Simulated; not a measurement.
Reactions of BFH2O (`OBF`).

Isolated molecules relaxed with PBE0-D4/def2-TZVP; ΔE leaves out vibrations. CCSD(T)/CBS is the MP2 limit (def2-TZVPP, def2-QZVPP) plus CCSD(T) − MP2 in def2-TZVPP, frozen cores. Small cases extrapolate CCSD(T) itself. Functionals use def2-TZVPP. B3LYP here is the variant with VWN-RPA as its local correlation; programs differ in this. Open shells (•) are unrestricted, without spin–orbit coupling. Spin–orbit coupling would lower the free atoms: a little for B, F, O. Each species was taken in one conformer, which may not be the lowest. Close contacts that the SMILES don't draw, and that count in the energies: S···B 2.14 Å in `BCSBO`.

```csv
reaction,B3LYP-D4 (kJ/mol),CCSD/CBS(def2) (kJ/mol),CCSD(T)/CBS(def2) (kJ/mol)
`OBF` + `CC(C)OB(S)Cl` → `CC(C)OB(O)F` + `SBCl`,3,-1,2
`OBF` + H–F → `FBF` + H₂O,-11,-11,-10
`OBF` → B• + F• + 2 H• + O•,2085,2052,2086
`OBF` + `B[SiH2]O` → `B[SiH2]OBF` + H₂O,-2,-6,-6
`OBF` + `BCS` → `BCSBO` + H–F,57,56,43
`OBF` + `O[SiH2]S` → `O[SiH2]SBF` + H₂O,79,76,73
`OBF` + `N=CCN` → `N=CC(N)BF` + H₂O,159,154,152
```

Largest T1 diagnostic: 0.014, for B•.

Extrapolated directly: `OBF` + H–F → `FBF` + H₂O; `OBF` → B• + F• + 2 H• + O•.

Wall times of runs on species here: CCSD(T)/def2-QZVPP single point (5 runs), 0.75 s to 5.5 min each. They ran on 2 threads (processor not recorded). Development build of the program.
